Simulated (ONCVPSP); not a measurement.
**How hard is this Fe ONCV potential?**

- Element: iron
- Generator: ONCVPSP 4.0.1
- Type: optimised norm-conserving Vanderbilt (ONCV)
- Functional: PBE
- Relativity: scalar-relativistic
- Frozen core: [Ar]
- Valence charge: 8
- Reference configuration: 3d6 4s1 (charge +1)
- Partial waves: 4s: rc 2.40 bohr, ncon 4, nbas 9, qcut 2.9 1/bohr, 1 projector; p scattering state at 0.18 Ha: rc 2.20 bohr, ncon 3, nbas 6, qcut 4.1 1/bohr, 2 projectors, debl 0.6 Ha; 3d: rc 1.20 bohr, ncon 3, nbas 8, qcut 15.6 1/bohr, 3 projectors, debl 3.45 Ha
- Local potential: polynomial inside 0.90 bohr (lpopt 5, dvloc0 0 Ha)
- Core correction: Teter function, fcfact 3, rcfact 1.75

In the p channel the program set the typed energies aside and used 0.050, 0.650 Ha.

Task: For each optimised wave give the share of its norm inside rc, the residual kinetic energy above qcut (Ha) and the cutoffs (Ha) for errors of 10, 1, 0.1 and 0.01 mHa per electron.

Result:

| wave | norm inside rc | residual KE | 10 mHa | 1 mHa | 0.1 mHa | 0.01 mHa |
| --- | --- | --- | --- | --- | --- | --- |
| 4s | 0.422 | 7.6e-04 | 2.5 | 4.1 | 22.1 | 40.3 |
| p projector 1 | 0.104 | 2.6e-06 | 1.2 | 4.3 | 6.2 | 7.6 |
| p projector 2 | 0.220 | 3.3e-04 | 3.5 | 5.6 | 27.7 | 44.6 |
| 3d | 0.653 | 6.3e-09 | 62.7 | 77.2 | 89.1 | 98.9 |
| d projector 2 | 0.069 | 1.7e-08 | 60.5 | 77.1 | 90.4 | 100.9 |
| d projector 3 | 0.072 | 1.1e-07 | 66.8 | 83.6 | 96.9 | 107.0 |

The occupied waves need 77 Ha and 89 Ha for 1 and 0.1 mHa. Note: ghosts flagged at negative energy: s at -186.9 eV; GHOST(+) flagged for p at 11.4 eV. A true bound ghost makes a file unfit for plane-wave use. Its largest configuration-test error is -512 meV.

Cost: the ONCVPSP run behind this took 3.1 s of wall time on one thread (processor not recorded).
